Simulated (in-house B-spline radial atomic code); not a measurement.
**RPA and G0W0 on TPSS: neutral radium**

Configuration [Rn] 7s2, mean-field start TPSS. Computed with a B-spline radial code for spherical atoms: all electrons, scalar-relativistic (spin-free one-electron X2C), finite nucleus, each spin shell either full or empty, empty states to l = 9 with an (l + 1/2)⁻⁴ tail; G0W0 by contour deformation at full frequency.

Without the two-electron picture change, the correlation of inner shells comes somewhat too large for so heavy an element.

Command:
```bash
python run_gw.py task.json out
```
Settings (radii: box in bohr, nucleus in fm):
```
Z                        88
electrons                88
configuration            [Rn] 7s2
hamiltonian              x2c
method                   tpss,tpss
lmax                     9
rms_radius               5.7211
spin_polarised           False
box_radius               40
intervals                72
ion_configuration        [Rn] 7s1
```

Time taken, with all properties: 28 s on 1 thread of Arm Neoverse N1, with other jobs on the host.

Energies (hartree):

```csv
term,value
mean-field total,-24980.56478
Hartree-Fock functional on these orbitals,-24974.60543
direct second order,-8.96
second-order exchange,2.2087
SOSEX correction,2.0718
```

Q: What is the RPA correlation energy, and what remains with SOSEX?

A: RPA gives -7.8531 hartree (-2.43 eV per electron); RPA + SOSEX gives -5.7813, and the second-order doubles -6.7514 hartree (no singles). RPA lacks exchange-type terms and so overcorrelates at short range.

Quasi-particle levels (eV):

```tsv
level	occupied	mean field	Σx - vxc	Σc	QP weight	G0W0
7s	yes	-3.239	-1.12	?	?	?
6d	no	-1.251	3.73	-2.43	0.643	0.049
```

G0W0 = mean field + (Σx - vxc) + Σc, with Σc (partial-wave tail included) taken at the quasi-particle energy. Only the outer levels were computed. Levels of low weight are left out. An empty level above zero is unbound and depends on the box.

Q: Where does G0W0 put 7s?

A: At -5.356 eV, with Σc = -0.99 eV and a quasi-particle weight of 0.746. The tabulated removal energy is 5.278 eV (NIST, measured); the calculation leaves out spin-orbit coupling, Breit and QED terms, and what these don't explain is the method's own error.

Q: What does it cost to remove one electron (to [Rn] 7s1) by differences of total energies, each species on its own start (correlation terms add to the Hartree-Fock functional)?

A: TPSS 5.146 eV, Hartree-Fock functional 4.323 eV, + RPA 5.642 eV, + RPA + SOSEX 5.349 eV, + second order 6.221 eV. Tabulated: 5.278 eV (NIST, measured); the calculation leaves out spin-orbit coupling, Breit and QED terms, and what these don't explain is the method's own error.
